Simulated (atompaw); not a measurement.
# americium (Am) PAW (atompaw): all-electron and pseudo phase curves

atompaw 4.2.0.5 input, output lines left out:

```
Am 95
GGA-PBESOL scalarrelativistic loggrid 2001 logderivrange -6 5 276
7 7 6 5 0 0
7 0 1.5
7 1 0.5
6 2 0
5 3 7
0 0 0
c
c
c
c
c
v
v
c
c
c
c
v
v
c
c
c
v
c
v
3
3.00 2.90 2.95 2.60
n
n
y
2.25
n
y
1.75
n
custom rrkj vanderbiltortho sinc
4 0 troulliermartins
1.55
3.00
2.30
2.60
3.00
3.00
1.70
3.00
```

The phase is arctan(r·u′/u) with u = r·R(r), unwrapped; energies in Ry, scanned from -6 to 5 Ry. A pole is an energy at which the radial function vanishes at the test radius. The pseudo phase is shifted by a multiple of π to meet the all-electron one at the reference energy, and phase errors are pseudo minus all-electron; the curves can meet again beyond the range given. Levels narrower than the energy grid can be missing from the lists of poles.

```tsv
channel	radius (bohr)	reference energy (Ry)	poles, all-electron	poles, pseudo	unbroken range about the reference energy with phases within 0.05 rad	phase error 1 Ry above the reference energy (rad)
s	3.01	-0.33	-3.76, 2.25	-3.76, 1.73	below 1.6	-0.026
p	3.01	-0.10	-1.54, 4.08	-1.54, 3.59	below 4.0	-0.013
d	3.01	-0.13	0.88	0.88	the whole range	+0.001
f	3.01	-0.25	-0.16, 3.88	-0.16, 3.81	the whole range	-0.003
```

Phases in the s channel:

```json
{"E (Ry)": "-6.00", "all-electron": "1.420", "pseudo": "1.419"}
{"E (Ry)": "-5.76", "all-electron": "1.416", "pseudo": "1.414"}
{"E (Ry)": "-5.52", "all-electron": "1.411", "pseudo": "1.409"}
{"E (Ry)": "-5.28", "all-electron": "1.405", "pseudo": "1.404"}
{"E (Ry)": "-5.04", "all-electron": "1.399", "pseudo": "1.398"}
{"E (Ry)": "-4.80", "all-electron": "1.392", "pseudo": "1.390"}
{"E (Ry)": "-4.56", "all-electron": "1.381", "pseudo": "1.380"}
{"E (Ry)": "-4.32", "all-electron": "1.366", "pseudo": "1.364"}
{"E (Ry)": "-4.08", "all-electron": "1.330", "pseudo": "1.328"}
{"E (Ry)": "-3.84", "all-electron": "-0.119", "pseudo": "-0.129"}
{"E (Ry)": "-3.60", "all-electron": "-1.707", "pseudo": "-1.708"}
{"E (Ry)": "-3.36", "all-electron": "-1.746", "pseudo": "-1.748"}
{"E (Ry)": "-3.12", "all-electron": "-1.765", "pseudo": "-1.768"}
{"E (Ry)": "-2.88", "all-electron": "-1.782", "pseudo": "-1.784"}
{"E (Ry)": "-2.64", "all-electron": "-1.798", "pseudo": "-1.800"}
{"E (Ry)": "-2.40", "all-electron": "-1.816", "pseudo": "-1.818"}
{"E (Ry)": "-2.16", "all-electron": "-1.836", "pseudo": "-1.839"}
{"E (Ry)": "-1.92", "all-electron": "-1.861", "pseudo": "-1.864"}
{"E (Ry)": "-1.68", "all-electron": "-1.891", "pseudo": "-1.894"}
{"E (Ry)": "-1.44", "all-electron": "-1.931", "pseudo": "-1.934"}
{"E (Ry)": "-1.20", "all-electron": "-1.985", "pseudo": "-1.988"}
{"E (Ry)": "-0.96", "all-electron": "-2.064", "pseudo": "-2.067"}
{"E (Ry)": "-0.72", "all-electron": "-2.188", "pseudo": "-2.190"}
{"E (Ry)": "-0.48", "all-electron": "-2.404", "pseudo": "-2.404"}
{"E (Ry)": "-0.24", "all-electron": "-2.809", "pseudo": "-2.809"}
{"E (Ry)": "0.00", "all-electron": "-3.435", "pseudo": "-3.444"}
{"E (Ry)": "0.24", "all-electron": "-3.957", "pseudo": "-3.976"}
{"E (Ry)": "0.48", "all-electron": "-4.245", "pseudo": "-4.268"}
{"E (Ry)": "0.72", "all-electron": "-4.403", "pseudo": "-4.430"}
{"E (Ry)": "0.96", "all-electron": "-4.500", "pseudo": "-4.531"}
{"E (Ry)": "1.20", "all-electron": "-4.565", "pseudo": "-4.601"}
{"E (Ry)": "1.44", "all-electron": "-4.613", "pseudo": "-4.656"}
{"E (Ry)": "1.68", "all-electron": "-4.649", "pseudo": "-4.703"}
{"E (Ry)": "1.92", "all-electron": "-4.679", "pseudo": "-4.747"}
{"E (Ry)": "2.16", "all-electron": "-4.704", "pseudo": "-4.796"}
{"E (Ry)": "2.40", "all-electron": "-4.727", "pseudo": "-4.857"}
{"E (Ry)": "2.64", "all-electron": "-4.747", "pseudo": "-4.951"}
{"E (Ry)": "2.88", "all-electron": "-4.767", "pseudo": "-5.151"}
{"E (Ry)": "3.12", "all-electron": "-4.786", "pseudo": "-5.853"}
{"E (Ry)": "3.36", "all-electron": "-4.806", "pseudo": "-7.134"}
{"E (Ry)": "3.60", "all-electron": "-4.827", "pseudo": "-7.514"}
{"E (Ry)": "3.84", "all-electron": "-4.851", "pseudo": "-7.648"}
{"E (Ry)": "4.08", "all-electron": "-4.878", "pseudo": "-7.716"}
{"E (Ry)": "4.32", "all-electron": "-4.911", "pseudo": "-7.760"}
{"E (Ry)": "4.56", "all-electron": "-4.953", "pseudo": "-7.791"}
{"E (Ry)": "4.80", "all-electron": "-5.011", "pseudo": "-7.816"}
```

Cost: the atompaw run behind this took 18 s on one thread (processor not recorded).
